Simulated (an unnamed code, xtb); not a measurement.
Species: AlH, charge 0, multiplicity 1. SMILES: [AlH]

Atoms: Al1, H2. Bonds: Al1-H2.

Optimised bond lengths (Å) and angles (degrees) at several levels: GFN-FF with xtb; GFN2-xTB with xtb; SVWN5/def2-TZVP with the unnamed code; PBE/def2-TZVP with the unnamed code; PBE0/def2-TZVP with the unnamed code; wB97X-V/def2-TZVP with the unnamed code; MP2/def2-TZVP with the unnamed code.

```json
[
 {"coordinate": "Al1-H2", "GFN-FF": "1.601", "GFN2-xTB": "1.615", "SVWN5/def2-TZVP": "1.680", "PBE/def2-TZVP": "1.680", "PBE0/def2-TZVP": "1.665", "wB97X-V/def2-TZVP": "1.656", "MP2/def2-TZVP": "(withheld)"}
]
```

Q: Fill in the missing entries.

A: 
- Al1-H2, MP2/def2-TZVP: 1.645
